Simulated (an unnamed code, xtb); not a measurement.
Molecule: CrO$_{3}$, charge 0, multiplicity 1. SMILES: [O]=[Cr](=[O])=[O]

Atoms: Cr1, O2, O3, O4. Bonds: Cr1-O2, Cr1-O3, Cr1-O4.

Optimised bond lengths (Å) and angles (degrees) at several levels: GFN-FF with xtb; GFN1-xTB with xtb; B3LYP-D3(BJ)/def2-TZVP with the unnamed code.

```
coordinate  GFN-FF  GFN1-xTB  B3LYP-D3(BJ)/def2-TZVP
----------  ------  --------  ----------------------
Cr1-O2       1.522     1.532                   1.576
O2-Cr1-O3    120.0     120.0                   115.5
```
